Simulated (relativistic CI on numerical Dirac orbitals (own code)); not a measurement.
## Level scheme of Ts63+

These numbers are calculated, not measured: Dirac-Coulomb-Breit CI, KLI orbitals optimised for each configuration, model QED (radiative potential, 1s self-energy scaled to tabulated hydrogen-like ionisation energies up to Z = 110 and extrapolated), unscaled Slater integrals (own radial code, finite nucleus).

CI space (outside the closed core [Ar] 3d10 4d10): 4s²4p⁶4f⁸, 4s²4p⁶4f⁷5s, 4s²4p⁵4f⁹, 4s4p⁶4f⁹, 4p⁶4f⁹5s. Levels of other configurations are missing.

```
No.  Configuration  Term   J  E (cm⁻¹)   %  Next component (%)   jj configuration (%)
 41      4s²4p⁶4f⁸    ⁷F   2    779988  40               19 ³P   4f5/2^4 4f7/2^4 (95)
 42      4s²4p⁶4f⁸    ⁷F   5    780921  41               16 ³G   4f5/2^4 4f7/2^4 (93)
 43      4s²4p⁶4f⁸    ⁷F   0    798977  42               26 ⁵D   4f5/2^4 4f7/2^4 (94)
 44      4s²4p⁶4f⁸    ⁵L  10    804572  44               29 ³O   4f5/2^4 4f7/2^4 (99)
 45      4s²4p⁶4f⁸    ⁵H   7    806001  42               29 ⁵L   4f5/2^4 4f7/2^4 (99)
 46      4s²4p⁶4f⁸    ⁵L   9    812037  52               29 ³M   4f5/2^4 4f7/2^4 (98)
 47      4s²4p⁶4f⁸    ⁵L   8    820330  40               30 ³K   4f5/2^4 4f7/2^4 (98)
 48      4s²4p⁶4f⁸    ⁵D   3    823695  21               15 ⁷F   4f5/2^4 4f7/2^4 (94)
 49      4s²4p⁶4f⁸    ³O  12    832429  62               38 ¹Q  4f5/2^4 4f7/2^4 (100)
 50      4s²4p⁶4f⁸    ⁵I   4    833935  26               20 ⁵D   4f5/2^4 4f7/2^4 (97)
 51      4s²4p⁶4f⁸    ⁵H   6    834986  41               17 ⁵I   4f5/2^4 4f7/2^4 (98)
 52      4s²4p⁶4f⁸    ³N  11    836650  56               44 ³O  4f5/2^4 4f7/2^4 (100)
 53      4s²4p⁶4f⁸    ⁵F   5    851377  20               17 ³I   4f5/2^4 4f7/2^4 (98)
 54      4s²4p⁶4f⁸    ⁵I   8    853363  30               24 ¹L   4f5/2^4 4f7/2^4 (99)
 55      4s²4p⁶4f⁸    ⁵K   9    853537  44               26 ³N   4f5/2^4 4f7/2^4 (99)
 56      4s²4p⁶4f⁸    ⁵H   4    859431  22               18 ³F   4f5/2^4 4f7/2^4 (96)
 57      4s²4p⁶4f⁸    ⁵I   7    864353  38               24 ³K   4f5/2^4 4f7/2^4 (98)
 58      4s²4p⁶4f⁸    ⁵G   6    865195  23               22 ³K   4f5/2^4 4f7/2^4 (98)
 59      4s²4p⁶4f⁸    ³M  10    871582  72               18 ³N  4f5/2^4 4f7/2^4 (100)
 60      4s²4p⁶4f⁸    ⁵G   2    872607  38               18 ³P   4f5/2^4 4f7/2^4 (97)
 61      4s²4p⁶4f⁸    ⁵H   3    875262  26               21 ³G   4f5/2^4 4f7/2^4 (97)
 62      4s²4p⁶4f⁸    ⁵I   5    879073  23               19 ³G   4f5/2^4 4f7/2^4 (98)
 63      4s²4p⁶4f⁸    ⁵D   1    883934  32               21 ³P   4f5/2^4 4f7/2^4 (93)
 64      4s²4p⁶4f⁸    ⁵G   4    890200  23               16 ⁵H   4f5/2^4 4f7/2^4 (98)
 65      4s²4p⁶4f⁸    ⁵F   1    892281  31               19 ⁵P   4f5/2^4 4f7/2^4 (95)
 66      4s²4p⁶4f⁸    ³K   8    892764  44               33 ³L  4f5/2^4 4f7/2^4 (100)
 67      4s²4p⁶4f⁸    ⁵H   7    893984  35               23 ³I   4f5/2^4 4f7/2^4 (99)
 68      4s²4p⁶4f⁸    ³I   6    901456  27               17 ¹I   4f5/2^4 4f7/2^4 (97)
 69      4s²4p⁶4f⁸    ⁵P   3    902026  22               20 ⁵G   4f5/2^4 4f7/2^4 (95)
 70      4s²4p⁶4f⁸    ³H   5    906557  28               19 ⁵H   4f5/2^4 4f7/2^4 (97)
 71      4s²4p⁶4f⁸    ³L   9    907653  40               35 ¹M   4f5/2^4 4f7/2^4 (99)
 72      4s²4p⁶4f⁸    ³I   7    910144  31               30 ³K   4f5/2^4 4f7/2^4 (99)
 73      4s²4p⁶4f⁸    ⁵D   2    911747  25               23 ⁵F   4f5/2^4 4f7/2^4 (96)
 74      4s²4p⁶4f⁸    ¹I   6    913540  27               24 ³I   4f5/2^4 4f7/2^4 (98)
 75      4s²4p⁶4f⁸    ³F   4    914490  23               19 ³H   4f5/2^4 4f7/2^4 (97)
 76      4s²4p⁶4f⁸    ³K   8    915273  37               17 ³M   4f5/2^4 4f7/2^4 (97)
 77      4s²4p⁶4f⁸    ³H   5    926121  36               23 ³I   4f5/2^4 4f7/2^4 (98)
 78      4s²4p⁶4f⁸    ³K   7    927560  25               24 ⁵K   4f5/2^4 4f7/2^4 (97)
 79      4s²4p⁶4f⁸    ³F   2    932473  55               15 ³D   4f5/2^4 4f7/2^4 (98)
 80      4s²4p⁶4f⁸    ¹I   6    935309  23               22 ³K   4f5/2^4 4f7/2^4 (98)
 81      4s²4p⁶4f⁸    ³H   4    946758  35               25 ¹G   4f5/2^4 4f7/2^4 (98)
 82      4s²4p⁶4f⁸    ⁵H   5    946906  35               18 ³H   4f5/2^4 4f7/2^4 (97)
 83      4s²4p⁶4f⁸    ³F   3    952540  32               18 ³G   4f5/2^4 4f7/2^4 (97)
 84      4s²4p⁶4f⁸    ³P   0    952883  50               37 ¹S   4f5/2^4 4f7/2^4 (96)
 85      4s²4p⁶4f⁸    ³G   3    956004  25               21 ³F   4f5/2^4 4f7/2^4 (95)
 86      4s²4p⁶4f⁸    ³P   1    963291  50               24 ³D   4f5/2^4 4f7/2^4 (95)
 87      4s²4p⁶4f⁸    ³G   4    963650  27               22 ³H   4f5/2^4 4f7/2^4 (93)
 88      4s²4p⁶4f⁸    ³F   2    964236  25               21 ¹D   4f5/2^4 4f7/2^4 (92)
 89      4s²4p⁶4f⁸    ³M   8    973667  29               28 ⁵I   4f5/2^4 4f7/2^4 (97)
 90      4s²4p⁶4f⁸    ³H   6    974407  32               28 ¹I   4f5/2^4 4f7/2^4 (95)
 91      4s²4p⁶4f⁸    ³H   4    979335  22               15 ³G   4f5/2^4 4f7/2^4 (92)
 92      4s²4p⁶4f⁸    ³I   5    985585  25               20 ³G   4f5/2^4 4f7/2^4 (97)
 93      4s²4p⁶4f⁸    ⁵I   6    987962  28               24 ³I   4f5/2^4 4f7/2^4 (96)
 94      4s²4p⁶4f⁸    ³F   3    991545  20               16 ¹F   4f5/2^4 4f7/2^4 (91)
 95      4s²4p⁶4f⁸    ³D   2    995718  28               24 ⁵F   4f5/2^4 4f7/2^4 (98)
 96      4s²4p⁶4f⁸    ³F   2   1001587  22               20 ⁵G   4f5/2^4 4f7/2^4 (97)
 97      4s²4p⁶4f⁸    ³L   7   1002052  35               25 ³I   4f5/2^4 4f7/2^4 (98)
 98      4s²4p⁶4f⁸    ³M  10   1006703  42               39 ¹N   4f5/2^4 4f7/2^4 (96)
 99      4s²4p⁶4f⁸    ³G   3   1007566  25               24 ³F   4f5/2^4 4f7/2^4 (98)
100      4s²4p⁶4f⁸    ³M   9   1009677  48               28 ³L   4f5/2^4 4f7/2^4 (99)
101      4s²4p⁶4f⁸    ¹L   8   1013667  36               26 ³K   4f5/2^4 4f7/2^4 (96)
102      4s²4p⁶4f⁸    ⁵G   4   1021739  28               20 ³G   4f5/2^4 4f7/2^4 (97)
103      4s²4p⁶4f⁸    ⁵D   2   1028057  27               20 ³F   4f5/2^4 4f7/2^4 (94)
104      4s²4p⁶4f⁸    ³H   5   1031935  41               27 ³G   4f5/2^4 4f7/2^4 (96)
105      4s²4p⁶4f⁸    ³H   4   1035898  30               21 ⁵I   4f5/2^4 4f7/2^4 (96)
106      4s²4p⁶4f⁸    ³G   3   1041270  29               23 ⁵D   4f5/2^4 4f7/2^4 (94)
107      4s²4p⁶4f⁸    ³H   6   1049614  41               32 ³I   4f5/2^4 4f7/2^4 (95)
108      4s²4p⁶4f⁸    ³P   1   1050877  35               22 ⁵D   4f5/2^4 4f7/2^4 (95)
109      4s²4p⁶4f⁸    ³L   8   1052845  51               32 ¹L   4f5/2^4 4f7/2^4 (98)
110      4s²4p⁶4f⁸    ³K   7   1053989  33               28 ¹K   4f5/2^4 4f7/2^4 (95)
```

Energies count from the lowest computed level. Filled j subshells are mostly left out of the jj labels.

The mean weight of the leading LS term, summed over parents, in these 70 levels is 34 %, and that of the leading jj configuration (from the same eigenvectors) 97 %, so jj coupling describes them better and the LS labels are nominal.

At this charge energies of transitions that change n are usually good to better than 1 %, and those within a shell (Δn = 0) to a few per cent.

LS names give the leading component of a level, which can be under half, so a name can repeat, a term be missing and a line seem to break the LS rules.

Timing: the run behind this took 1.3 s of wall time on one thread (processor not recorded).
